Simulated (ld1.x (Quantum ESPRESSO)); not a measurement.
## BLYP ultrasoft dataset for Ca (Z = 20), scalar-relativistic all-electron reference.

ld1.x (Quantum ESPRESSO) 7.5 input, shortened:

```
&input
   title='Ca', zed=20., rel=1, dft='BLYP', iswitch=3,
   config='[Ar] 3d0 4s1.75 4p0.25'
 /
 &inputp
   pseudotype=3, tm=.true., lloc=-1, rcloc=1.90,
   nlcc=.true.,
   which_augfun='PSQ', rmatch_augfun=1.60
 /
6
3S  1  0   2.00   0.00  1.50  1.80  0.0
4S  2  0   1.75   0.00  1.50  1.80  0.0
3P  2  1   6.00   0.00  2.15  2.70  0.0
4P  3  1   0.25   0.00  2.15  2.70  0.0
3D  3  2   0.00   0.00  2.50  2.70  0.0
3D  3  2   0.00   0.80  2.50  2.70  0.0
 &test
   configts(1)='3s2 3p6 3d0 4s1.75 4p0.25'
 /
```

All-electron outer shells of the reference configuration (BLYP, scalar-relativistic, ld1.x):

| shell | level (eV) | outermost node (bohr) | outermost maximum (bohr) |
| --- | --- | --- | --- |
| 2s | -414.59 | 0.10 | 0.30 |
| 2p | -335.16 | – | 0.25 |
| 3s | -47.13 | 0.45 | 0.99 |
| 3p | -28.11 | 0.42 | 1.04 |
| 4s | -3.80 | 1.43 | 3.29 |
| 3d | -2.11 | – | 1.27 |
| 4p | -1.38 | 1.62 | 4.39 |

Does the generator finish with these settings?

No. ld1.x (Quantum ESPRESSO) 7.5 stopped with "chargeps: negative rho": the spherical valence density built from the smooth waves and the augmentation charge turned negative at some radius.

Cost: the calculation behind this lasted 0.14 s of wall time on one thread (processor not recorded).
